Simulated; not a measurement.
Ionisation ladder of lithium, from Li to Li2+. Each ion is in the ground configuration listed by NIST, and IE = E(next ion) - E(this ion), with E = 0 for the bare nucleus. Calculated with a radial shooting solver on a logarithmic mesh with Libxc functionals: non-relativistic Kohn-Sham, LDA (Slater exchange, Perdew-Wang correlation), spin-polarised, spherical densities, point nucleus; open shells are filled with parallel spins first.

species  configuration  E (hartree)  IE, Delta-SCF (eV)  -e(HOMO) (eV)   HOMO  <r> HOMO (bohr)  IE, NIST (eV)    kind  error (eV)
Li            [He] 2s1     -7.34328               5.472          3.165  2s up             3.82          5.392    exp.      +0.081
Li+               [He]     -7.14218              74.561         59.591     1s            0.585         75.640  theory      -1.079
Li2+               1s1     -4.40212              119.79         102.00  1s up            0.510         122.45  theory        -2.7

Reference values: NIST Atomic Spectra Database (exp. = measured, semi-emp. = semi-empirical, theory = theoretical value adopted there). The ionisation energy per charge of the ion left behind rises most, in proportion, at Li+ ([He]), from 5.472 to 37.280 eV.

Cost: 3 timed runs behind this needed 0.04 to 5.2 s of wall time each, on one thread (processor not recorded).
